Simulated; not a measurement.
Values are calculated unless marked as measured or tabulated.
Neutral einsteinium inside a hard spherical wall (all orbitals vanish at R), configuration held at [Rn] 5f11 7s2 and not refilled when levels cross. Code: a radial shooting solver on a logarithmic mesh with Libxc functionals. Model: scalar-relativistic Kohn-Sham, PBE, spin-polarised, spherical densities, finite nucleus; open shells are filled with parallel spins first (spin-orbit coupling, left out, can overturn this in heavy ions); Fermi nuclear charge, rms radius 5.85 fm (estimated from 0.836 A^(1/3) + 0.57 fm). Eigenvalues in eV for spin up, with the zero of energy where the potential of the charges vanishes at infinity; a dash marks a level that is unbound or too diffuse for the functional's potential to be trusted. A positive occupied level is held by the wall or, in an anion where self-interaction has pushed it up, behind a barrier. The pressure on the wall is -dE/dV.

R (bohr)  E (hartree)  kinetic (hartree)    e(6s)    e(6p)   e(5f)   e(7s)  e(7p, empty)  e(6d, empty)  pressure (GPa)
free      -33794.5682          41066.608  -58.644  -25.057  -5.331  -4.063        -0.870        -0.736               0
20        -33794.5682          41066.608  -58.644  -25.057  -5.331  -4.063        -0.868        -0.736        < 0.0001
12        -33794.5680          41066.612  -58.621  -25.034  -5.308  -4.045        -0.733        -0.693         0.00393
10        -33794.5664          41066.627  -58.525  -24.938  -5.213  -3.965        -0.446        -0.570          0.0421
8         -33794.5553          41066.711  -58.120  -24.540  -4.815  -3.585         0.505        -0.110           0.458
5         -33794.3154          41067.882  -55.046  -21.628  -1.748   1.046         9.244         3.709            25.4
3.5       -33792.9667          41073.869  -47.566  -14.603   6.254  18.724        36.851        14.473             445
3         -33791.0678          41082.037  -40.653   -7.419  14.094  38.534        64.306        25.380            1530
2.5       -33785.9031          41102.858  -26.783    8.716  29.898  83.092        121.37        49.144            6340
2         -33769.4928          41163.608    6.967   51.703  64.627  194.90        255.27        109.55           34000

Timing: 10 timed runs behind this took 0.38 to 0.51 s of wall time each (median 0.45 s), on one thread (processor not recorded).
